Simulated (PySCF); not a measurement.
All of these have the formula C4H9F3Si2. Theory: TDDFT B3LYP/def2-SVPD, vertical, gas phase, core orbitals frozen in the response (PySCF). Geometries: PBE0-D3(BJ)/def2-SVP; one conformer of each isolated species. Triplets are in the Tamm–Dancoff approximation.

Problem. Rank by computed lowest singlet excitation energy, lowest first.
A. `FC(C1C[SiH2][SiH2]C1)(F)F`
B. `[SiH3]/C(=C\[SiH2]C)C(F)(F)F`
C. `C[SiH2]/C=C(/[SiH3])C(F)(F)F`
D. `FC(F)(F)[Si@H]1CCC[SiH2]1`

Solution. C (5.50 eV), B (5.72 eV), D (6.18 eV), A (6.46 eV).

| SMILES | S1 (eV) | first f ≥ 0.01 (nm) | f (S1) | α (au) | T1 (eV) | S1 mainly |
| --- | --- | --- | --- | --- | --- | --- |
| C[SiH2]/C=C(/[SiH3])C(F)(F)F | 5.50 | 204 | 0.001 | 108.5 | 3.93 | H-1→L (97%) |
| C[SiH2]/C=C(\[SiH3])C(F)(F)F | 5.72 | 204 | 0.005 | 106.7 | 3.96 | H-1→L (98%) |
| FC(F)(F)[Si@H]1CCC[SiH2]1 | 6.18 | 201 | 0.018 | 104.2 | 5.59 | H→L (94%) |
| FC(F)(F)C1C[SiH2][SiH2]C1 | 6.46 | 192 | 0.046 | 103.5 | 5.90 | H→L (97%) |

H and L stand for HOMO and LUMO.

Mean S1 by what the SMILES shows (count): single bonds only 6.32 eV (2); a double or triple bond but no aromatic ring 5.61 eV (2).

Timing: 4 timed runs behind this (TDDFT B3LYP/def2-SVPD; inputs of 18 atoms) took 2.8 to 16 min of wall time each, on one thread of various Arm Neoverse and Intel Xeon processors. The hosts were shared with other jobs, which can slow a run.
